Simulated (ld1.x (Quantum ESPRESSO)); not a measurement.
**Pseudopotential generation for Th: TM, PBE, scalar-relativistic.**

```json
{"Element": "thorium (Th)", "Generator": "ld1.x (Quantum ESPRESSO) 7.5", "Type": "norm-conserving Troullier–Martins (Kleinman–Bylander form)", "Functional": "PBE", "Relativity": "scalar-relativistic", "Frozen core": "[Xe] 4f14 5d10 6s2", "Valence charge": "10", "Reference configuration": "5f0 6p6 6d2 7s2 7p0", "Partial waves": "6p (bound): rc 2.15 bohr; 6d (bound): rc 3.90 bohr; 5f (bound, empty): rc 2.00 bohr; 7s (bound): rc 3.70 bohr", "Local potential": "the s channel", "Core correction": "a·sin(br)/r model core inside 1.70 bohr"}
```

All-electron outer shells of the reference configuration (PBE, scalar-relativistic, ld1.x):

| shell | level (eV) | outermost node (bohr) | outermost maximum (bohr) |
| --- | --- | --- | --- |
| 5d | -90.90 | 0.44 | 0.83 |
| 6s | -45.89 | 0.81 | 1.42 |
| 6p | -23.33 | 0.93 | 1.67 |
| 7s | -4.41 | 1.82 | 3.53 |
| 5f | -3.80 | 0.46 | 1.15 |
| 6d | -3.08 | 1.13 | 2.43 |
| 7p | -1.25 | 2.27 | 4.89 |

Task: Estimate the cutoffs (Ry, on a coarse ladder) from which the occupation-weighted sum of valence levels, in a spherical-Bessel basis at the reference potential, stays within 10 and 1 mRy of its value at 400 Ry.

Result: 35 Ry and 45 Ry. The cutoffs count occupied waves only; the empty 5f level needs 70 Ry at the loose tolerance.

Task: What does a ghost test show?

Result: No extra level below or beside the all-electron valence levels (p, d, f, s tested).

Task: Which valence shell sets the plane-wave cutoff?

Result: 6p: its level needs 40 Ry to come within 1 mRy, against 10 Ry for 6d.

Task: Tests: 5f0 6p6 6d2 7s1 7p0; 5f0 6p6 6d2 7s0 7p0; 5f0 6p6 6d1 7s0 7p0; 5f1 6p6 6d1 7s1 7p0; 5f1 6p6 6d1 7s2 7p0; 5f0 6p6 6d0 7s0 7p0; 5f0 6p6 6d3 7s0 7p0. Which has the largest error in its energy relative to the reference configuration, and how large is it?

Result: 5f1 6p6 6d1 7s1 7p0, with -299 meV (all-electron minus pseudo) on +6.63 eV.

Time and hardware: the run behind this took 1.8 s of wall time on one thread (processor not recorded).
